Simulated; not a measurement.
`C=C[SiH](F)O[SiH3]` + SiH₄ → `F[SiH]([SiH3])O[SiH3]` + ethylene at 400 K and 1 bar (formal exchange of groups at the Si–C bond).

Gas-phase electronic energies from the program, PBE0-D4/def2-TZVP geometries. CBS: MP2 limit from def2 TZ/QZ plus the TZ coupled-cluster correction, frozen cores. This one scheme is used for every species. Each species was taken in one conformer, which may not be the lowest.

```json
{"species": "`C=C[SiH](F)O[SiH3]`", "CCSD(T)/CBS energy (Eh)": "-833.58428", "H − E (kJ/mol)": "264.1", "S (J/(mol·K))": "451.2"}
{"species": "SiH₄", "CCSD(T)/CBS energy (Eh)": "-291.46306", "H − E (kJ/mol)": "96.9", "S (J/(mol·K))": "218.6"}
{"species": "`F[SiH]([SiH3])O[SiH3]`", "CCSD(T)/CBS energy (Eh)": "-1046.55730", "H − E (kJ/mol)": "217.5", "S (J/(mol·K))": "455.1"}
{"species": "`C=C`", "CCSD(T)/CBS energy (Eh)": "-78.48111", "H − E (kJ/mol)": "149.4", "S (J/(mol·K))": "232.7"}
```

H − E and S are ideal-gas, rigid-rotor, harmonic terms from PBE0-D4/def2-TZVP, for one conformer and one mirror image of each species. 1 Eh = 2625.50 kJ/mol, R = 8.31446 J/(mol·K).

**Question.** By hand: ΔE, ΔH, ΔS and ΔG.

**Answer.** ΔE = (-1046.55730) + (-78.48111) − (-833.58428) − (-291.46306) = 0.00893 Eh = 23.4 kJ/mol. Δ(H − E) = 217.5 + 149.4 − 264.1 − 96.9 = 5.9, so ΔH = 29.3 kJ/mol. ΔS = 455.1 + 232.7 − 451.2 − 218.6 = 18.0 J/(mol·K). ΔG = 29.3 − 400 × (18.0)/1000 = 22.1 kJ/mol.

**Question.** By hand: the equilibrium constant, and the temperature at which ΔG would vanish if ΔH and ΔS stayed fixed.

**Answer.** log₁₀ K = −ΔG/(RT ln 10) = -2.9. ΔG = 0 at ΔH/ΔS = 1628 K, though so small a ΔS makes that figure unsure.

ΔH outweighs TΔS. A doubt of 5 kJ/mol in ΔE shifts log₁₀ K by 0.7 here. Other conformers and mirror images would add mixing entropy, several J/(mol·K) or more a flexible species. Modes under 60 cm⁻¹, often nearly free rotors, make the harmonic entropy too high. These are equilibria of isolated gas molecules and say nothing of rates. Largest T1 diagnostic: 0.013 (customary marks: 0.02 for closed shells, 0.045 for open ones).

Wall-clock times of runs on species here (5 to 13 atoms): PBE0-D4/def2-TZVP relaxation (4 runs), 2 to 78 s each on 2 to 4 threads, plus one NVIDIA H100 GPU for one of the runs; PBE0-D4/def2-TZVP vibrational analysis (4 runs), 9 s to 3.5 min each on 2 to 4 threads, plus one NVIDIA H100 GPU for one of the runs. They ran on AMD EPYC 7R13 or Arm Neoverse V1 (where recorded). Some hosts and some GPUs were shared, and the program was a development build.
